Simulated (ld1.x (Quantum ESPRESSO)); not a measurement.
**W (Z = 74): PAW pseudisation with LDA (PZ), scalar-relativistic reference atom.**

The input file (ld1.x (Quantum ESPRESSO) 7.5):

```
&input
   title='W', zed=74., rel=1, dft='PZ', iswitch=3,
   config='[Xe] 4f14 5d4 6s2 6p0',
   nld=3, rlderiv=4.05, eminld=-2.0, emaxld=5.0, deld=0.02
 /
 &inputp
   pseudotype=3, lpaw=.true., tm=.true., lloc=-1, rcloc=2.10,
   nlcc=.true., new_core_ps=.true.,
   which_augfun='BG', rmatch_augfun=1.60,
   file_pseudopw='W.UPF', file_wfcaegen='ae.wfc', file_wfcncgen='nc.wfc', file_beta='beta', file_chi='chi', file_wfcusgen='us.wfc'
 /
6
6S  1  0   2.00   0.00  2.05  2.60  0.0
6S  1  0   0.00  -0.15  2.05  2.60  0.0
6P  2  1   0.00   0.00  2.85  3.75  0.0
6P  2  1   0.00   0.70  2.85  3.75  0.0
5D  3  2   4.00   0.00  1.95  2.70  0.0
5D  3  2   0.00   0.25  1.95  2.70  0.0
 &test
   configts(1)='5d4 6s2 6p0'
 /
```

Command:

```bash
ld1.x < W.in > W.out
```

The program printed (shortened: banner, matrices, multipoles, cross overlaps and the repeated all-electron block are left out):

```
Program LD1 v.7.5
     --------------------------- All-electron run ----------------------------

     W
     scalar relativistic calculation

     atomic number is 74.00
     dft =PZ   lsd =0 sic =0 latt =0  beta=0.20 tr2=1.0E-14
     Exchange-correlation= PZ
                           (   1   1   0   0   0   0   0)
     mesh =1273 r(mesh) =  99.08072 a.u. xmin = -7.00 dx = 0.01250
     1 Ry =  13.60569312 eV, c = 137.03599908

     n l     nl                  e(Ry)          e(Ha)          e(eV)
     1 0     1S 1( 2.00)     -5103.7257     -2551.8628    -69439.7251
     2 0     2S 1( 2.00)      -880.9797      -440.4898    -11986.3390
     2 1     2P 1( 6.00)      -770.7248      -385.3624    -10486.2445
     3 0     3S 1( 2.00)      -202.8587      -101.4293     -2760.0326
     3 1     3P 1( 6.00)      -170.2147       -85.1074     -2315.8893
     4 0     4S 1( 2.00)       -41.7996       -20.8998      -568.7123
     4 1     4P 1( 6.00)       -31.0875       -15.5438      -422.9670
     3 2     3D 1(10.00)      -132.6107       -66.3054     -1804.2608
     5 0     5S 1( 2.00)        -5.8281        -2.9140       -79.2949
     5 1     5P 1( 6.00)        -3.1886        -1.5943       -43.3826
     4 2     4D 1(10.00)       -17.5117        -8.7559      -238.2588
     4 3     4F 1(14.00)        -2.4596        -1.2298       -33.4646
     5 2     5D 1( 4.00)        -0.3441        -0.1720        -4.6814
     6 0     6S 1( 2.00)        -0.4345        -0.2172        -5.9110
     6 1     6P 1( 0.00)        -0.1079        -0.0539        -1.4678

     final scf error:  1.3E-15 reached in  31 iterations

     Etot =  -32266.202044 Ry,  -16133.101022 Ha, -439004.043261 eV

     Ekin =   35550.640204 Ry,   17775.320102 Ha,  483691.100938 eV
     Encl =  -79802.021003 Ry,  -39901.010501 Ha,-1085761.808360 eV
     Eh   =   12611.753273 Ry,    6305.876636 Ha,  171591.644772 eV
     Exc  =    -626.574518 Ry,    -313.287259 Ha,   -8524.980612 eV

     normalization and overlap integrals

     s(1S/1S) =  1.000000  <r> =   0.0184  <r2> =    0.0005  r(max) =   0.0115
     s(2S/2S) =  1.000000  <r> =   0.0776  <r2> =    0.0071  r(max) =   0.0661
     s(2P/2P) =  1.000000  <r> =   0.0695  <r2> =    0.0059  r(max) =   0.0541
     s(3S/3S) =  1.000000  <r> =   0.2012  <r2> =    0.0463  r(max) =   0.1865
     s(3P/3P) =  1.000000  <r> =   0.2014  <r2> =    0.0470  r(max) =   0.1842
     s(4S/4S) =  1.000000  <r> =   0.4498  <r2> =    0.2284  r(max) =   0.4204
     s(4P/4P) =  1.000000  <r> =   0.4783  <r2> =    0.2603  r(max) =   0.4419
     s(3D/3D) =  1.000000  <r> =   0.1824  <r2> =    0.0390  r(max) =   0.1490
     s(5S/5S) =  1.000000  <r> =   1.0662  <r2> =    1.2782  r(max) =   0.9593
     s(5P/5P) =  1.000000  <r> =   1.2492  <r2> =    1.7720  r(max) =   1.0870
     s(4D/4D) =  1.000000  <r> =   0.5116  <r2> =    0.3034  r(max) =   0.4531
     s(4F/4F) =  1.000000  <r> =   0.6077  <r2> =    0.4644  r(max) =   0.4257
     s(5D/5D) =  1.000000  <r> =   2.0698  <r2> =    5.2487  r(max) =   1.5045
     s(6S/6S) =  1.000000  <r> =   3.1576  <r2> =   11.3874  r(max) =   2.6404
     s(6P/6P) =  1.000000  <r> =   4.7079  <r2> =   25.9458  r(max) =   3.7469

     ------------------------ End of All-electron run ------------------------

     --------------------- Generating PAW atomic setup --------------------

      Generating local potential from pseudized AE potential:
      Matching radius rcloc =   2.1000

      Local pseudo, rcloc= 2.108 Estimated cut-off energy=     5.63 Ry

      Computing core charge for nlcc:

       r > 1.58 : true rho core
      Core charge pseudized with two Bessel functions
      Integrated core pseudo-charge :  15.24
      Wfc-us  6S rcutus= 2.575  Estimated cut-off energy=     6.63 Ry
      Wfc-us  6S rcutus= 2.575  Estimated cut-off energy=     7.01 Ry
      Wfc-us  6P rcutus= 3.747  Estimated cut-off energy=     5.33 Ry
      Wfc-us  6P rcutus= 3.747  Estimated cut-off energy=     7.54 Ry
      Wfc-us  5D rcutus= 2.707  Estimated cut-off energy=    15.95 Ry
      Wfc-us  5D rcutus= 2.707  Estimated cut-off energy=    23.61 Ry

     Required augmentation: BG   radius:    1.600000
     Message from routine us2paw:
     WARNING: using Bloechl style augmentation functions is not a good idea, as analytical overlap are not implemented in pwscf: use BESSEL or GAUSS instead.
     Message from routine us2paw:
     WARNING: using Bloechl style augmentation functions is not a good idea, as analytical overlap are not implemented in pwscf: use BESSEL or GAUSS instead.
     Message from routine us2paw:
     WARNING: using Bloechl style augmentation functions is not a good idea, as analytical overlap are not implemented in pwscf: use BESSEL or GAUSS instead.
     Message from routine us2paw:
     WARNING: using Bloechl style augmentation functions is not a good idea, as analytical overlap are not implemented in pwscf: use BESSEL or GAUSS instead.
     [... 1 repeated lines left out ...]
     WARNING: using Bloechl style augmentation functions is not a good idea, as analytical overlap are not implemented in pwscf: use BESSEL or GAUSS instead.
     [... 1 repeated lines left out ...]
     WARNING: using Bloechl style augmentation functions is not a good idea, as analytical overlap are not implemented in pwscf: use BESSEL or GAUSS instead.
     [... 1 repeated lines left out ...]
     WARNING: using Bloechl style augmentation functions is not a good idea, as analytical overlap are not implemented in pwscf: use BESSEL or GAUSS instead.
     [... 1 repeated lines left out ...]
     WARNING: using Bloechl style augmentation functions is not a good idea, as analytical overlap are not implemented in pwscf: use BESSEL or GAUSS instead.
     [... 1 repeated lines left out ...]
     WARNING: using Bloechl style augmentation functions is not a good idea, as analytical overlap are not implemented in pwscf: use BESSEL or GAUSS instead.
     [... 1 repeated lines left out ...]
     WARNING: using Bloechl style augmentation functions is not a good idea, as analytical overlap are not implemented in pwscf: use BESSEL or GAUSS instead.
     [... 1 repeated lines left out ...]
     WARNING: using Bloechl style augmentation functions is not a good idea, as analytical overlap are not implemented in pwscf: use BESSEL or GAUSS instead.
     [... 1 repeated lines left out ...]
     WARNING: using Bloechl style augmentation functions is not a good idea, as analytical overlap are not implemented in pwscf: use BESSEL or GAUSS instead.
     [... 1 repeated lines left out ...]
     WARNING: using Bloechl style augmentation functions is not a good idea, as analytical overlap are not implemented in pwscf: use BESSEL or GAUSS instead.
     [... 1 repeated lines left out ...]
     WARNING: using Bloechl style augmentation functions is not a good idea, as analytical overlap are not implemented in pwscf: use BESSEL or GAUSS instead.
     [... 1 repeated lines left out ...]
     WARNING: using Bloechl style augmentation functions is not a good idea, as analytical overlap are not implemented in pwscf: use BESSEL or GAUSS instead.
     [... 1 repeated lines left out ...]
     WARNING: using Bloechl style augmentation functions is not a good idea, as analytical overlap are not implemented in pwscf: use BESSEL or GAUSS instead.
     [... 1 repeated lines left out ...]
     WARNING: using Bloechl style augmentation functions is not a good idea, as analytical overlap are not implemented in pwscf: use BESSEL or GAUSS instead.
     [... 1 repeated lines left out ...]
     WARNING: using Bloechl style augmentation functions is not a good idea, as analytical overlap are not implemented in pwscf: use BESSEL or GAUSS instead.
     [... 1 repeated lines left out ...]
     WARNING: using Bloechl style augmentation functions is not a good idea, as analytical overlap are not implemented in pwscf: use BESSEL or GAUSS instead.
     [... 1 repeated lines left out ...]
     WARNING: using Bloechl style augmentation functions is not a good idea, as analytical overlap are not implemented in pwscf: use BESSEL or GAUSS instead.
     [... 1 repeated lines left out ...]
     WARNING: using Bloechl style augmentation functions is not a good idea, as analytical overlap are not implemented in pwscf: use BESSEL or GAUSS instead.
     [... 1 repeated lines left out ...]
     WARNING: using Bloechl style augmentation functions is not a good idea, as analytical overlap are not implemented in pwscf: use BESSEL or GAUSS instead.
     [... 1 repeated lines left out ...]
     WARNING: using Bloechl style augmentation functions is not a good idea, as analytical overlap are not implemented in pwscf: use BESSEL or GAUSS instead.
     [... 1 repeated lines left out ...]
     WARNING: using Bloechl style augmentation functions is not a good idea, as analytical overlap are not implemented in pwscf: use BESSEL or GAUSS instead.
     [... 1 repeated lines left out ...]
     WARNING: using Bloechl style augmentation functions is not a good idea, as analytical overlap are not implemented in pwscf: use BESSEL or GAUSS instead.
     [... 1 repeated lines left out ...]
     WARNING: using Bloechl style augmentation functions is not a good idea, as analytical overlap are not implemented in pwscf: use BESSEL or GAUSS instead.
     Gaussians generated with zeta:    12.086487

     Estimated PAW energy = -635.543996 Ryd

     ------------------- End of pseudopotential generation -------------------

     Computing logarithmic derivative in   4.06415
     Computing logarithmic derivative in   4.06415
     Computing the partial wave expansion
     R is outside the sphere for l=    0 j= 0.00
     R is outside the sphere for l=    0 j= 0.00
     R is outside the sphere for l=    1 j= 0.00
     R is outside the sphere for l=    1 j= 0.00
     R is outside the sphere for l=    2 j= 0.00
     R is outside the sphere for l=    2 j= 0.00

     ---------------------- Testing the pseudopotential ----------------------

     W
     scalar relativistic calculation

     atomic number is 74.00   valence charge is  6.00
     dft = SLA  PZ   NOGX NOGC   lsd =0 sic =0 latt =0  beta=0.20 tr2=1.0E-14
     mesh =1273 r(mesh) =  99.08072 xmin = -7.00 dx = 0.01250

     n l     nl             e AE (Ry)        e PS (Ry)    De AE-PS (Ry)
     3 2     5D   1( 4.00)       -0.34408       -0.34408        0.00000
     1 0     6S   1( 2.00)       -0.43445       -0.43446        0.00000
     2 1     6P   1( 0.00)       -0.10788       -0.10788        0.00000

     eps = 8.4E-16  iter =  3

     Etot =  -32266.202044 Ry,  -16133.101022 Ha, -439004.043261 eV
     Etotps =  -635.543999 Ry,    -317.772000 Ha,   -8647.016622 eV

     Ekin =      44.481403 Ry,      22.240702 Ha,     605.200323 eV
     Encl =     -66.981857 Ry,     -33.490928 Ha,    -911.334585 eV
     Ehrt =      13.530970 Ry,       6.765485 Ha,     184.098225 eV
     Ecxc =    -626.574516 Ry,    -313.287258 Ha,   -8524.980585 eV
     (Ecc =     -25.329451 Ry,     -12.664726 Ha,    -344.624743 eV)

     ---------------------- End of pseudopotential test ----------------------
```

Note: ghost state, extra bound levels that the all-electron valence spectrum of the same l lacks: s at -17.5 eV. A true bound ghost makes a file unfit for plane-wave use.

Generation and configuration tests took about 1.9 s on one core of a shared server CPU.

Transferability test of the new file with ld1.x, input:

```
&input
   title='W', zed=74., rel=1, dft='PZ', iswitch=2,
   config='[Xe] 4f14 5d4 6s2 6p0'
 /
 &test
   file_pseudo='W.UPF', nconf=10,
   configts(1)='5d4 6s2 6p0',
   configts(2)='5d4 6s1 6p0',
   configts(3)='5d4 6s0 6p0',
   configts(4)='5d3 6s0 6p0',
   configts(5)='5d4.5 6s1.5 6p0',
   configts(6)='5d4 6s0 6p1',
   configts(7)='5d3 6s2 6p0',
   configts(8)='5d5 6s1 6p0',
   configts(9)='5d4 6s2 6p0', lsdts(9)=1,
   configts(10)='5d4 6s1 6p0', lsdts(10)=1
 /
```

```bash
ld1.x < W.test.in > W.test.out
```

Pseudopotential blocks of its output, shortened (energy terms left out):

```
     ---------------------- Testing the pseudopotential ----------------------

     n l     nl             e AE (Ry)        e PS (Ry)    De AE-PS (Ry)
     3 2     5D   1( 4.00)       -0.34408       -0.34408        0.00000
     1 0     6S   1( 2.00)       -0.43445       -0.43446        0.00000
     2 1     6P   1( 0.00)       -0.10788       -0.10788        0.00000

     eps = 8.4E-16  iter =  3

     Etot =  -32266.202045 Ry,  -16133.101022 Ha, -439004.043264 eV
     Etotps =  -635.543999 Ry,    -317.772000 Ha,   -8647.016622 eV

     ---------------------- End of pseudopotential test ----------------------

          ---------------------- Testing the pseudopotential ----------------------

     n l     nl             e AE (Ry)        e PS (Ry)    De AE-PS (Ry)
     3 2     5D   1( 4.00)       -0.88178       -0.88160       -0.00018
     1 0     6S   1( 1.00)       -0.91774       -0.91797        0.00023
     2 1     6P   1( 0.00)       -0.51435       -0.51487        0.00052

     eps = 3.9E-15  iter =  9

     Etot =  -32265.530750 Ry,  -16132.765375 Ha, -438994.909832 eV
     Etotps =  -634.872333 Ry,    -317.436167 Ha,   -8637.878139 eV
     dEtot_ae =       0.671295 Ry
     dEtot_ps =       0.671666 Ry,   Delta E=      -0.000371 Ry

     ---------------------- End of pseudopotential test ----------------------

          ---------------------- Testing the pseudopotential ----------------------

     n l     nl             e AE (Ry)        e PS (Ry)    De AE-PS (Ry)
     3 2     5D   1( 4.00)       -1.48452       -1.48855        0.00403
     1 0     6S   1( 0.00)       -1.44383       -1.44170       -0.00214
     2 1     6P   1( 0.00)       -0.96813       -0.96711       -0.00102

     eps = 1.2E-15  iter =  8

     Etot =  -32264.352829 Ry,  -16132.176414 Ha, -438978.883401 eV
     Etotps =  -633.694340 Ry,    -316.847170 Ha,   -8621.850722 eV
     dEtot_ae =       1.849216 Ry
     dEtot_ps =       1.849659 Ry,   Delta E=      -0.000444 Ry

     ---------------------- End of pseudopotential test ----------------------

          ---------------------- Testing the pseudopotential ----------------------

     n l     nl             e AE (Ry)        e PS (Ry)    De AE-PS (Ry)
     3 2     5D   1( 3.00)       -2.31051       -2.33525        0.02475  !
     1 0     6S   1( 0.00)       -2.10629       -2.11640        0.01011  !
     2 1     6P   1( 0.00)       -1.53902       -1.55136        0.01234  !

     eps = 1.7E-16  iter =  7

     Etot =  -32262.463559 Ry,  -16131.231779 Ha, -438953.178571 eV
     Etotps =  -631.791729 Ry,    -315.895865 Ha,   -8595.964384 eV
     dEtot_ae =       3.738486 Ry
     dEtot_ps =       3.752270 Ry,   Delta E=      -0.013784 Ry

     ---------------------- End of pseudopotential test ----------------------

          ---------------------- Testing the pseudopotential ----------------------

     n l     nl             e AE (Ry)        e PS (Ry)    De AE-PS (Ry)
     3 2     5D   1( 4.50)       -0.29890       -0.29666       -0.00224
     1 0     6S   1( 1.50)       -0.41349       -0.41428        0.00079
     2 1     6P   1( 0.00)       -0.09935       -0.10048        0.00113

     eps = 1.3E-15  iter = 13

     Etot =  -32266.150814 Ry,  -16133.075407 Ha, -439003.346234 eV
     Etotps =  -635.491878 Ry,    -317.745939 Ha,   -8646.307471 eV
     dEtot_ae =       0.051231 Ry
     dEtot_ps =       0.052122 Ry,   Delta E=      -0.000891 Ry

     ---------------------- End of pseudopotential test ----------------------

          ---------------------- Testing the pseudopotential ----------------------

     n l     nl             e AE (Ry)        e PS (Ry)    De AE-PS (Ry)
     3 2     5D   1( 4.00)       -0.97557       -0.97709        0.00152
     1 0     6S   1( 0.00)       -0.98621       -0.98652        0.00031
     2 1     6P   1( 1.00)       -0.57165       -0.57176        0.00010

     eps = 7.8E-15  iter = 11

     Etot =  -32265.122389 Ry,  -16132.561195 Ha, -438989.353806 eV
     Etotps =  -634.463885 Ry,    -317.231942 Ha,   -8632.320912 eV
     dEtot_ae =       1.079655 Ry
     dEtot_ps =       1.080115 Ry,   Delta E=      -0.000460 Ry

     ---------------------- End of pseudopotential test ----------------------

          ---------------------- Testing the pseudopotential ----------------------

     n l     nl             e AE (Ry)        e PS (Ry)    De AE-PS (Ry)
     3 2     5D   1( 3.00)       -1.01056       -1.02010        0.00954  !
     1 0     6S   1( 2.00)       -0.98434       -0.98535        0.00101
     2 1     6P   1( 0.00)       -0.55555       -0.55691        0.00136

     eps = 4.6E-15  iter = 10

     Etot =  -32265.536191 Ry,  -16132.768095 Ha, -438994.983860 eV
     Etotps =  -634.874332 Ry,    -317.437166 Ha,   -8637.905328 eV
     dEtot_ae =       0.665854 Ry
     dEtot_ps =       0.669668 Ry,   Delta E=      -0.003814 Ry

     ---------------------- End of pseudopotential test ----------------------

          ---------------------- Testing the pseudopotential ----------------------

     n l     nl             e AE (Ry)        e PS (Ry)    De AE-PS (Ry)
     3 2     5D   1( 5.00)       -0.25891       -0.25419       -0.00473
     1 0     6S   1( 1.00)       -0.39477       -0.39762        0.00285
     2 1     6P   1( 0.00)       -0.09215       -0.09567        0.00353

     eps = 8.6E-16  iter = 16

     Etot =  -32266.088221 Ry,  -16133.044110 Ha, -439002.494610 eV
     Etotps =  -635.426642 Ry,    -317.713321 Ha,   -8645.419900 eV
     dEtot_ae =       0.113824 Ry
     dEtot_ps =       0.117357 Ry,   Delta E=      -0.003533 Ry

     ---------------------- End of pseudopotential test ----------------------
```

The test run then stopped with an error in new_paw_hamiltonian: “negative rho”.
